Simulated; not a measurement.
Reactions of `CBOCC`.

Gas-phase electronic energies from the program, PBE0-D4/def2-TZVP geometries. CCSD(T)/CBS adds triple-zeta CCSD(T) − MP2 to the extrapolated MP2 energy (def2 sets, frozen cores). This one scheme is used for every species. Elements past krypton have def2 core potentials. For In outer-core shells are correlated without core-valence functions, which leaves a few kJ/mol of doubt a bond. One conformer a species, not always the lowest.

Q: Order these by ΔE at CCSD(T)/CBS, lowest first. (Estimate.)
A. `CBOCC` + `C=C=CF` → `C=C=C(F)BC` + `CCO`
B. `CBOCC` + `C[SiH2]F` → `CB[SiH](C)F` + `CCO`
C. `CBOCC` + `C[NH][InH2]` → `C[N](C)[InH2]` + `CBOC`
D. `CBOCC` + `C#CCCC` → `CCC#CCCC` + `CBO`
E. `CBOCC` + `S[SiH2]BCl` → `CS[SiH2]BCl` + `CBOC`
F. `CBOCC` + CH₃OH → `CBOC` + `CCO`
G. `CBOCC` + `C[SiH2]N` → `CBN[SiH2]C` + `CCO`

A: D (-55.7 kJ/mol), F (+1.3 kJ/mol), G (+15.5 kJ/mol), E (+26.1 kJ/mol), C (+38.4 kJ/mol), A (+109.0 kJ/mol), B (+181.7 kJ/mol).

Largest T1 diagnostic: 0.017, for `C[N](C)[InH2]`.

Wall-clock times of runs on species here: PBE0-D4/def2-TZVP vibrational analysis (13 runs), 29 s to 5 min each. They ran on 2 to 4 threads of various AMD EPYC and Arm Neoverse processors (where recorded). Some shared hosts; development build.
